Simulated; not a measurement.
`CC(C)C(N)=O` + `[OH][GeH2][SH]` → `C[O][GeH2][SH]` + `CCC(N)=O`  (substitution at a C–C bond)

Calculated with an electronic-structure code (gas phase, PBE0-D4/def2-TZVP geometries, no zero-point term in ΔE). CCSD(T)/CBS is the MP2 limit (def2-TZVPP, def2-QZVPP) plus CCSD(T) − MP2 in def2-TZVPP, frozen cores. Functionals use def2-TZVPP. B3LYP here is the variant with VWN-RPA as its local correlation; programs differ in this. For Ge outer-core shells are correlated without core-valence functions, which leaves a few kJ/mol of doubt a bond. Scalar relativity is left out up to krypton. Each species was taken in one conformer, which may not be the lowest.

| level | ΔE (kcal/mol) |
| --- | --- |
| r2SCAN-D4 | 13.1 |
| B3LYP-D4 | 11.9 |
| ωB97X-V | 12.7 |
| r2SCAN | 13.0 |
| PBE0 | 12.9 |
| CCSD(T)/def2-TZVPP | 13.9 |
| MP2/def2-QZVPP | 15.5 |
| HF/CBS(def2) | 10.8 |

**Question.** What does CCSD(T)/CBS give? (Estimate.)

**Answer.** Computed: +14.2 kcal/mol. The listed levels differ from it by -1.1, -2.3, -1.5, -1.2, -1.3, -0.3, 1.3, -3.4 kcal/mol.

Largest T1 diagnostic among the species: 0.013.

In def2-TZVPP, CCSD(T) changes the Hartree–Fock value by +3.1 kcal/mol (the triples alone add +0.3 kcal/mol) and MP2 changes it by +4.5 kcal/mol.

CCSD(T)/CBS has its own doubt, a few kJ/mol and more with outer-core shells, so smaller differences from it don't rank the levels.

Wall-clock times of runs on species here (7 to 15 atoms): PBE0-D4/def2-TZVPP single point (4 runs), 1.9 to 4.9 s each on 2 to 4 threads, plus one NVIDIA H100 GPU for one of the runs; PBE0-D4/def2-TZVP vibrational analysis (3 runs), 82 s to 2.3 min each on 2 to 4 threads, plus one NVIDIA H100 GPU for one of the runs. They ran on AMD EPYC 7R13 or Arm Neoverse V1. The hosts and some GPUs were shared, and the program was a development build.
